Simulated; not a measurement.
Es, 99 electrons, occupied as [Rn] 5f11 7s2 (the NIST ground configuration). Method: scalar-relativistic Kohn-Sham, PBE, spin-polarised, spherical densities, finite nucleus; open shells are filled with parallel spins first (spin-orbit coupling, left out, can overturn this in heavy ions); Fermi nuclear charge, rms radius 5.85 fm (estimated from 0.836 A^(1/3) + 0.57 fm); computed with a radial shooting solver on a logarithmic mesh with Libxc functionals.

Normalised radial functions P(r) = r R(r), r in bohr:

```
   r/bohr * 6p up, o 6p down, + 7p down (the largest magnitude, 0.861, reaches the edge; | marks zero, & curves that meet)
 0.002772                             &
 0.003879                             +&
 0.005428                             +&
 0.007656                             + &
  0.01071                             |+ &
  0.01499                             |+  &
  0.02098                             |+   &
  0.02959                             |+   &
  0.04141                             |+ &
  0.05795                            &+
  0.08174                       &    +|
   0.1144                      *o    +|
   0.1601                             +&
   0.2258                             | +       &
   0.3159                             |+  &
   0.4421                  &        + |
   0.6236                 &         + |
   0.8727                             | +      &
    1.221                             |    +                     &
    1.723                             |  +                      &
     2.41                          +  |             *o
    3.373                   +         |    &
    4.758                +            |&
    6.658                 +           &
    9.316                     +       &
    13.14                          +  &
    18.39                            +&
```

6p up: eigenvalue -25.057 eV, 4 radial nodes at r = 0.0539, 0.153, 0.348, 0.774 bohr, <r> = 1.63 bohr, 90 % of the charge inside 2.37 bohr. 6p down: eigenvalue -23.971 eV, 4 radial nodes at r = 0.0539, 0.153, 0.348, 0.774 bohr, <r> = 1.64 bohr, 90 % of the charge inside 2.40 bohr. 7p down (empty): eigenvalue -0.847 eV, 5 radial nodes at r = 0.0539, 0.153, 0.347, 0.762, 2.04 bohr, <r> = 6.45 bohr, 90 % of the charge inside 9.87 bohr.

Run time: the calculation behind this needed 0.41 s (wall time) on one thread (processor not recorded).
